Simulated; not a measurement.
Reactions of C3H8BF (`BC(C)(C)F`).

Calculated with an electronic-structure code (gas phase, PBE0-D4/def2-TZVP geometries, no zero-point term in ΔE). CCSD(T)/CBS adds triple-zeta CCSD(T) − MP2 to the extrapolated MP2 energy (def2 sets, frozen cores). This one scheme is used for every species. DFT in def2-TZVPP. Elements past krypton have def2 core potentials. For In outer-core shells are correlated without core-valence functions, which leaves a few kJ/mol of doubt a bond. Each species was taken in one conformer, which may not be the lowest.

| reaction | HF/CBS(def2) (kJ/mol) | B2PLYP (kJ/mol) | r2SCAN-D4 (kJ/mol) | CCSD(T)/CBS(def2) (kJ/mol) |
| --- | --- | --- | --- | --- |
| `BC(C)(C)F` + `CC[SiH2]C` → `BC[SiH2]CC` + `CC(C)F` | -31 | -33 | -35 | -34 |
| `BC(C)(C)F` + `CN[SiH2]N` → `BN(C)[SiH2]N` + `CC(C)F` | -149 | -158 | -157 | -156 |
| `BC(C)(C)F` + `[CH3][Al]([F])[SH]` → `C[S][Al]([CH3])[F]` + `BC(C)F` | 34 | 34 | 36 | 37 |
| `BC(C)(C)F` + `CBS` → `BSBC` + `CC(C)F` | -87 | -86 | -84 | -85 |
| `BC(C)(C)F` + `[NH2][In]([Cl])[Cl]` → `C[NH][In]([Cl])[Cl]` + `BC(C)F` | 48 | 53 | 58 | 57 |
| `BC(C)(C)F` + H₂S → `CC(C)(F)S` + BH₃ | 46 | 46 | 47 | 43 |
| `BC(C)(C)F` + `[SiH3][SiH2]N[SiH2]Cl` → `BN([SiH2][SiH3])[SiH2]Cl` + `CC(C)F` | -134 | -137 | -133 | -135 |
| `BC(C)(C)F` + `NCS` → `BNCS` + `CC(C)F` | -170 | -177 | -174 | -170 |
| `BC(C)(C)F` + `N=C(F)S` → `B/N=C(/F)S` + `CC(C)F` | -125 | -135 | -133 | -123 |

Largest T1 diagnostic: 0.015, for `B/N=C(/F)S`.

Wall times of runs on species here (3 to 16 atoms): PBE0-D4/def2-TZVPP single point (22 runs), 0.25 to 8 s each on 2 to 4 threads, plus one NVIDIA H100 GPU for one of the runs; PBE0-D4/def2-TZVP vibrational analysis (18 runs), 2.9 s to 6.3 min each on 2 to 4 threads. They ran on various AMD EPYC, Arm Neoverse and Intel Xeon processors (where recorded). Some hosts and some GPUs were shared, so the times are rough. The program was a development build.
